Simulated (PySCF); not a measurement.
Species: C6H4ClF.
Structure used (GFN2-xTB), in Å, numbered top down from 1:
```
atom  x, y, z in Å
F1     1.159   -2.394    0.198
C2     0.558   -1.196    0.097
C3    -0.823   -1.141    0.043
C4    -1.449    0.088   -0.061
C5    -0.694    1.248   -0.111
C6     0.687    1.189   -0.056
C7     1.326   -0.038    0.049
Cl8    3.048   -0.129    0.120
H9    -1.384   -2.061    0.084
H10   -2.526    0.137   -0.103
H11   -1.182    2.207   -0.193
H12    1.280    2.089   -0.094
```

Probes without a nucleus sit at each ring's centroid and 1 Å off its mean plane on both sides; NICS is minus the shielding there, NICSzz its component along the normal. Level: GIAO PBE0/pcSseg-1 (PySCF, non-relativistic, gas phase) on the GFN2-xTB geometry, one conformer.

Ring bond lengths (Å), with Mayer bond orders in brackets: C2–C3 1.383 (1.44), C3–C4 1.384 (1.42), C4–C5 1.385 (1.43), C5–C6 1.384 (1.44), C6–C7 1.387 (1.36), C7–C2 1.390 (1.26).

Problem. What do the NICS probes read (ppm)?

Solution. 
```csv
ring,type,NICS(0),"NICS(1), two faces","NICS(1)zz, two faces",rms pucker (Å),"centre to ring atoms, mean (Å)"
C2–C3–C4–C5–C6–C7,6-membered carbocycle; formal bonds all aromatic,-10.5,-11.2 / -11.2,-27.1 / -27.1,0.00,1.39
```

Problem. What do they say, and how far can they be read as aromaticity?

Solution. 
- C2–C3–C4–C5–C6–C7: mean NICS(1)zz -27.1 ppm, shielded. For a flat ring without four-coordinate atoms the NICS criterion counts such a value as aromatic.

Problem. What does the geometric index give? HOMA = 1 − mean of α(R − Ropt)² over the ring bonds, with Krygowski's 1993 parameters (CC: Ropt 1.388 Å, α 257.7 Å⁻²).

Solution. 
- C2–C3–C4–C5–C6–C7: HOMA 1.00 = 1 − EN − GEO, with mean bond length 1.385 Å, EN = α(Ropt − mean)² = 0.002 and GEO = α × variance = 0.002. The geometric and the magnetic index point the same way.

Problem. At the first NICS(1) probe listed for ring C2–C3–C4–C5–C6–C7, 1 Å off the ring, what do the in-plane components average?

Solution. The isotropic value is a third of the trace: (3 × -11.2 − (-27.1))/2 = -3.2 ppm.

Problem. Give the inner angles of the rings and the Hirshfeld charges of the ring atoms.

Solution. 
- C2–C3–C4–C5–C6–C7: C2 121.1° (+0.080 e), C3 119.3° (-0.061 e), C4 120.0° (-0.042 e), C5 120.4° (-0.048 e), C6 120.0° (-0.053 e), C7 119.0° (-0.003 e); sum 720.0° against 720° for a flat convex ring.

Problem. What are the shieldings of the ring atoms and their hydrogens in the same run (means over atoms taken as equivalent)?

Solution. 
```csv
atoms,environment,σ isotropic (ppm),"principal values of the symmetric part, first atom (ppm)"
C2,aromatic C–F carbon,18.2,"-61.6, 28.4, 87.8"
C3,aromatic CH carbon,64.1,"-22.7, 49.0, 166.0"
C4,aromatic CH carbon,53.5,"-52.1, 36.6, 176.1"
C5,aromatic CH carbon,57.3,"-49.1, 44.6, 176.5"
C6,aromatic CH carbon,49.5,"-48.1, 40.9, 155.5"
C7,aromatic C–Cl carbon,53.7,"-20.6, 55.7, 126.2"
H9,aromatic hydrogen,24.27,"20.6, 24.8, 27.5"
H10,aromatic hydrogen,24.24,"20.9, 25.2, 26.6"
H11,aromatic hydrogen,24.36,"20.9, 25.3, 26.9"
H12,aromatic hydrogen,24.02,"19.7, 23.5, 28.9"
```

Cost: the PBE0/pcSseg-1 NMR shielding run behind this (12 atoms in its input) took 21 s of wall time on one thread (processor not recorded).
